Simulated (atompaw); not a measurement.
## Plane-wave convergence, PAW (atompaw) potential for molybdenum (Mo)

- Element: molybdenum (Mo)
- Generator: atompaw 4.2.0.5
- Type: PAW
- Functional: PBE
- Relativity: scalar-relativistic
- Frozen core: [Ar] 3d10
- Valence charge: 14
- Reference configuration: 4s2 4p6 4d5 5s0.75 5p0.25
- Partial waves: 4s (bound): rc 1.30 bohr; 5s (bound): rc 2.70 bohr; 4p (bound): rc 2.20 bohr; 5p (bound): rc 2.70 bohr; 4d (bound): rc 2.05 bohr; 4d channel at 1.5 Ry: rc 2.70 bohr
- Local potential: ultrasoft scheme with l = 3 at 0.5 Ry, radius 2.50 bohr
- Core correction: smooth core density matched at 1.75 bohr
- Augmentation charge: besselshape compensation charge, radius 1.78 bohr; PAW radius 2.70 bohr; waves and projectors: custom rrkj vanderbiltortho

The pseudo-atom Hamiltonian at the reference potential is diagonalised in spherical Bessel functions j_l(qr) that vanish at 20 bohr, with q² up to the cutoff. All-electron valence levels (Ry): 4s -4.7560, 5s -0.3185, 4p -2.8555, 5p -0.0916, 4d -0.3010.

**Question.** How do the lowest levels (Ry) of each channel move with the cutoff, and are there ghosts?

**Answer.**

```tsv
cutoff (Ry)	s #1	s #2	p #1	p #2	p #3	d #1	f #1	f #2	Σ f·Δε (mRy)
8	-4.4142	-0.3184	-2.5629	-0.0914	0.0338	0.0336	0.0891	0.2108	4111.9
10	-4.6140	-0.3185	-2.7638	-0.0915	0.0338	0.0278	0.0891	0.2108	2477.7
12	-4.6973	-0.3185	-2.8306	-0.0915	0.0338	-0.1289	0.0891	0.2107	1126.7
18	-4.7488	-0.3185	-2.8549	-0.0915	0.0338	-0.2906	0.0891	0.2107	69.9
21	-4.7523	-0.3185	-2.8549	-0.0915	0.0338	-0.2984	0.0891	0.2107	23.5
25	-4.7539	-0.3185	-2.8552	-0.0915	0.0338	-0.3004	0.0891	0.2107	8.9
30	-4.7549	-0.3185	-2.8554	-0.0915	0.0338	-0.3006	0.0891	0.2107	4.4
35	-4.7554	-0.3185	-2.8554	-0.0915	0.0338	-0.3007	0.0891	0.2107	2.7
45	-4.7558	-0.3185	-2.8555	-0.0915	0.0338	-0.3009	0.0891	0.2107	0.7
50	-4.7559	-0.3185	-2.8555	-0.0915	0.0338	-0.3009	0.0891	0.2107	0.6
55	-4.7559	-0.3185	-2.8555	-0.0915	0.0338	-0.3009	0.0891	0.2107	0.6
400	-4.7561	-0.3185	-2.8555	-0.0915	0.0338	-0.3010	0.0891	0.2107	0.0
```

Result: no extra level below or beside the all-electron valence levels (s, p, d, f tested); 10 mRy is reached at 25 Ry and 1 mRy at 45 Ry.

Timing: the atompaw run behind this needed 7.9 s of wall time on one thread (processor not recorded).
